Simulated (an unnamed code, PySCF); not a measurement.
Noncovalent pair: HF (SMILES F) (first 2 atoms) with CHF3 (SMILES FC(F)F); geometry from B3LYP-D3(BJ)/def2-TZVP, rigid monomers moved along the line of their centres of mass till H2···F3 is 2.33 Å.
(charge 0, multiplicity 1):
```xyz
7

F      0.25024     0.23257    -0.14423
H     -0.02466     0.91422     0.42293
F     -0.18887     1.11245     2.74327
C      0.19540    -0.06273     3.30805
F     -0.84448    -0.54585     3.99135
F      1.18919     0.20000     4.15946
H      0.51356    -0.75593     2.53078
```

Interaction energies are E(AB) − E(A) − E(B) at the monomers' geometry in the complex; basis-set methods are counterpoise corrected.

Frozen-core correlation. CBS(a, b) extrapolates the correlation energy as X⁻³ and adds the Hartree–Fock energy of set b.

Run with the unnamed code; PySCF for the dispersion terms. Values without a source in brackets are computed.

**Question.** Predict the interaction energy from r2SCAN/def2-TZVPPD.

**Answer.** -11 kJ/mol
